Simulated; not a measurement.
The same ligand exchange along the group Al, Ga, In.

Gas-phase electronic energies from the program, PBE0-D4/def2-TZVP geometries. CBS: MP2 limit from def2 TZ/QZ plus the TZ coupled-cluster correction, frozen cores. This one scheme is used for every species. Functionals use def2-TZVPP. def2 core potentials past Kr. For Ga, In outer-core shells are correlated without core-valence functions, which leaves a few kJ/mol of doubt a bond. Scalar relativity is left out up to krypton. One conformer a species, not always the lowest.

| reaction | CCSD(T)/CBS(def2) (eV) |
| --- | --- |
| `[AlH2][SiH3]` + `C#CO` → `C#CO[SiH3]` + `[AlH3]` | -0.87 |
| `[SiH3][GaH2]` + `C#CO` → `C#CO[SiH3]` + `[GaH3]` | ? |
| `[SiH3][InH2]` + `C#CO` → `C#CO[SiH3]` + `[InH3]` | -0.59 |

Fill in the missing values. (An estimate is asked.)

The calculation gave: `[SiH3][GaH2]` + `C#CO` → `C#CO[SiH3]` + `[GaH3]`: -0.73 eV.

Largest T1 diagnostic: 0.014, for `[InH3]`.

Wall-clock times of runs on species here: PBE0-D4/def2-TZVP vibrational analysis (8 runs), 6 to 81 s each. They ran on 2 to 4 threads of Arm Neoverse V2 (where recorded). Some shared hosts; development build.
